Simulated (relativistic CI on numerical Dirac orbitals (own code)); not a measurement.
# Radial parameters of Th58+

These numbers are calculated, not measured: Dirac-Coulomb-Breit CI, orbitals from a KLI potential per configuration, QED by a radiative potential, unscaled Slater integrals (own radial code, finite nucleus).

Slater integrals F^k, G^k are unscaled and averaged over j, outside the closed core [Ar] 3d10; ζ comes from projecting the Hamiltonian with its Breit term on Σ l·s of the shell.

- 4s²4p²: F^2(4p,4p) = 327350, ζ(4p) = 1.4965e+06 cm⁻¹; <r>(4p) = 0.307, <r^2>(4p) = 0.1071 (bohr units).
- 4s4p³: F^2(4p,4p) = 327340, G^1(4s,4p) = 428210, ζ(4p) = 1.4957e+06 cm⁻¹; <r>(4s) = 0.2968, <r^2>(4s) = 0.09934, <r>(4p) = 0.307, <r^2>(4p) = 0.1071 (bohr units).
- 4s²4p4d: ζ(4p) = 1.4979e+06, F^2(4p,4d) = 324200, G^1(4p,4d) = 396320, G^3(4p,4d) = 255210, ζ(4d) = 183850 cm⁻¹; <r>(4p) = 0.3071, <r^2>(4p) = 0.1072, <r>(4d) = 0.304, <r^2>(4d) = 0.1058 (bohr units).

Averages of the first 10 configurations, taken without configuration mixing, which lowers the lowest level and can move excited configurations by several eV; other configurations of the list can lie among them:

| Configuration | Parity | States | Average energy above the lowest level (eV) |
| --- | --- | --- | --- |
| 4s²4p² | even | 15 | 371.0 |
| 4s4p³ | odd | 40 | 701.4 |
| 4s²4p4d | odd | 60 | 716.5 |
| 4p⁴ | even | 15 | 1046.5 |
| 4s²4d² | even | 45 | 1066.3 |
| 4s²4p4f | even | 84 | 982.3 |
| 4s4p²4d | even | 300 | 1040.5 |
| 4s²4f² | even | 91 | 1595.5 |
| 4s4p²4f | odd | 420 | 1306.6 |
| 4p²4d² | even | 675 | 1716.2 |

Cost: the run behind this needed 1.5 s of wall time on one thread (processor not recorded).
